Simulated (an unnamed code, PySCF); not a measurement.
Dimer: CH2O (SMILES C=O) (first 4 atoms) with GeH4 (SMILES [GeH4]); geometry from B3LYP-D3(BJ)/def2-TZVP, rigid monomers moved along the line of their centres of mass till O2···Ge5 is 2.94 Å.
(charge 0, multiplicity 1):
```xyz
9

C      0.39169    -0.27634    -0.19058
O      0.82726     0.51952     0.59447
H     -0.25214    -1.11790     0.12813
H      0.61156    -0.20924    -1.27283
Ge    -0.07746    -0.17601     3.30239
H     -0.64376    -1.15092     2.25641
H     -0.56407     1.24771     3.00952
H      1.45426    -0.23614     3.29889
H     -0.59514    -0.61063     4.68685
```

Counterpoise-corrected where a basis set is named; no monomer relaxation.

Frozen-core correlation. Filled d and f shells under p-block atoms count as core. CBS: X⁻³ extrapolation of the correlation energy, Hartree–Fock from the larger set.

Run with the unnamed code (Gaussian orbitals); PySCF for the dispersion terms.

PBE/def2-TZVPPD gives 0.08 kcal/mol for the interaction energy.

Q: Predict the shift from PBE, with its sign, for: PBE-D3(BJ)/def2-TZVPPD, r2SCAN/def2-TZVPPD, B3LYP/def2-TZVPPD, wB97M-V/def2-TZVPPD, MP2/CBS(aug-cc-pVDZ, aug-cc-pVTZ), MP2/CBS(aug-cc-pVDZ, aug-cc-pVTZ) + ΔCCSD(T)/aug-cc-pVDZ.

A: PBE-D3(BJ)/def2-TZVPPD -1.23; r2SCAN/def2-TZVPPD -0.79; B3LYP/def2-TZVPPD 0.98; wB97M-V/def2-TZVPPD -1.45; MP2/CBS(aug-cc-pVDZ, aug-cc-pVTZ) -1.50; MP2/CBS(aug-cc-pVDZ, aug-cc-pVTZ) + ΔCCSD(T)/aug-cc-pVDZ -1.40 kcal/mol. 1 of 6 lie above PBE; the widest gap is to MP2/CBS(aug-cc-pVDZ, aug-cc-pVTZ).

The unnamed code is an electronic-structure program.
